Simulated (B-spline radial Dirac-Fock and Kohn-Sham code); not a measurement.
## Subshell cross sections of Eu²⁺, photon energy 600 eV

System: europium as Eu²⁺, configuration [Xe] 4f6 6p1 (an excited configuration).

These are calculated numbers from a radial B-spline solver; the model is Dirac-Hartree-Slater photoionisation with all multipoles and Dirac-Fock thresholds. The asymmetry parameter β is from the dipole term alone. Kinetic energies are from the vacuum level. Open shells are spread statistically over j, without multiplet splitting.

The last column is dσ/dΩ = σ/(4π) · [1 + β P₂(cos θ)] at θ = 0° from the polarisation vector of linearly polarised light.

| subshell | electrons | binding (eV) | kinetic (eV) | σ (kb) | β | dσ/dΩ (kb/sr) |
| --- | --- | --- | --- | --- | --- | --- |
| 4s | 2 | 403.6 | 196.4 | 74.6 | 1.93 | 17.4 |
| 4p1/2 | 2 | 329.0 | 271.0 | 70.9 | 1.10 | 11.8 |
| 4p3/2 | 4 | 299.8 | 300.2 | 189 | 1.13 | 32.0 |
| 4d3/2 | 4 | 175.6 | 424.4 | 257 | 0.85 | 38.0 |
| 4d5/2 | 6 | 170.4 | 429.6 | ? | ? | ? |
| 4f5/2 | 2.57 | 31.81 | 568.2 | 116 | 0.99 | 18.3 |
| 4f7/2 | 3.43 | 31.15 | 568.8 | 150 | 0.99 | 23.8 |
| 5s | 2 | 75.06 | 524.9 | 16.5 | 1.95 | 3.88 |
| 5p1/2 | 2 | 51.82 | 548.2 | 13.7 | 1.48 | 2.71 |
| 5p3/2 | 4 | 47.58 | 552.4 | 32.3 | 1.44 | 6.29 |
| 6p1/2 | 0.33 | 14.38 | 585.6 | 0.292 | 1.51 | 0.0584 |
| 6p3/2 | 0.67 | 13.91 | 586.1 | 0.695 | 1.47 | 0.137 |

Problem. What are σ and β for 4d5/2?

Solution. σ = 388 kb, the largest of all subshells and 30 % of the total, and β = 0.96, which gives dσ/dΩ = 60.6 kb/sr.
